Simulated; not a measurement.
Two structures of CH6BrFSi, closed shell, reached by relaxing down either side of one saddle point (PBE0-D4/def2-TZVP). Energies are electronic, without zero-point energy. Program: an electronic-structure code. Basis: def2-TZVPP and def2-QZVPP. Cores are frozen in the correlated methods. Filled d shells of the heavier atoms are correlated. The def2 sets are not built for correlating such inner shells, so the correlated values are less sure here. Extrapolation: Hartree–Fock as exp(−7.88 √X), correlation as X^−2.97. First:

Si1  (-1.197, 0.057, -0.003)
F2  (-0.681, -0.795, -1.277)
H3  (-1.978, 1.195, -0.546)
H4  (-2.081, -0.844, 0.776)
C5  (0.268, 0.617, 0.976)
H6  (1.267, -1.190, -1.745)
Br7  (2.692, -1.252, -1.737)
H8  (0.925, 1.251, 0.376)
H9  (0.850, -0.233, 1.338)
H10  (-0.065, 1.196, 1.843)
(Å)

Second:

```
atom    x (Å)    y (Å)    z (Å)
 Si1  -0.6890   0.7295  -0.5179
  F2   0.6981  -2.6607  -0.1644
  H3  -0.9082   2.1467  -0.8904
  H4  -1.9776   0.0005  -0.5003
  C5   0.2702   0.5335   1.0546
  H6   0.7314  -2.0840  -0.8952
 Br7   0.4936  -0.1518  -2.2229
  H8   1.2305   1.0483   0.9906
  H9   0.4492  -0.5235   1.2608
 H10  -0.2983   0.9619   1.8851
```

Task: Which bonds change from the first to the second?

Result: CH₅FSi ([CH3][SiH2][F]) + HBr → CH₅BrSi ([CH3][SiH2][Br]) + HF; bonds formed: Si1–Br7, F2–H6; bonds broken: Si1–F2, H6–Br7.

Task: Give the saddle point's structure and its height above each. (An estimate is asked for; the value comes from the calculation.)

Result: Computed: 1.631 eV above the first and 1.325 eV above the second (CCSD(T) at an estimated basis limit (MP2 extrapolated from triple and quadruple zeta, plus CCSD(T) − MP2 in triple zeta)).
| atom | x (Å) | y (Å) | z (Å) |
| --- | --- | --- | --- |
| Si1 | -0.6604 | 0.1238 | -0.3422 |
| F2 | -0.2920 | -1.7962 | -0.6364 |
| H3 | -1.0616 | 1.2113 | -1.2621 |
| H4 | -1.9574 | -0.4377 | 0.1206 |
| C5 | 0.3774 | 0.5935 | 1.1165 |
| H6 | 0.5002 | -1.5959 | -1.2584 |
| Br7 | 1.3596 | -0.1458 | -2.0086 |
| H8 | 1.1763 | 1.2789 | 0.8367 |
| H9 | 0.8230 | -0.2958 | 1.5670 |
| H10 | -0.2651 | 1.0640 | 1.8669 |

T1 diagnostic: at most 0.010.

Labels in which every atom is bracketed show which atoms are joined, not bond orders.

For scale, one of the runs: CCSD(T)/def2-TZVPP, 236 basis functions, launched by `dft run in.yaml --threads 8 --pin off --events-out ev --progress --plain --max-ram 19148MiB`. Time: 94 s of wall clock on 8 CPU threads of an Arm Neoverse V1; the host was shared. Peak host memory: 4.5 GiB.
